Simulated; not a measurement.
Results at the PBE0-D4/def2-TZVP geometry: size of the dipole moment (B3LYP/def2-TZVPP) 0.79 D; HOMO energy (PBE/def2-TZVPP) -6.12 eV; size of the dipole moment (ωB97M-V/def2-TZVPP) 0.77 D.

Each molecule was computed in one conformer, which needn't be the lowest.

Which molecule gave them?
A. `[CH3][AlH][S]CF`
B. `C[SiH](F)C=N`
C. `[SiH3]C1C[AsH]1`
D. `[SiH3][SiH](S)[AsH2]`

D. The others give `[SiH3]C1C[AsH]1`: 1.08, -6.11, 1.11; `[CH3][AlH][S]CF`: 1.75, -6.45, 1.78; `C[SiH](F)C=N`: 2.70, -5.82, 2.70.

B3LYP here is the variant with VWN-RPA as its local correlation; programs differ in this.

Wall times of runs on species here: PBE0-D4/def2-TZVP relaxation (4 runs), 27 to 42 s each. They ran on 4 threads of Arm Neoverse V1 or Intel Xeon at 2.6 GHz. Shared hosts; development build.
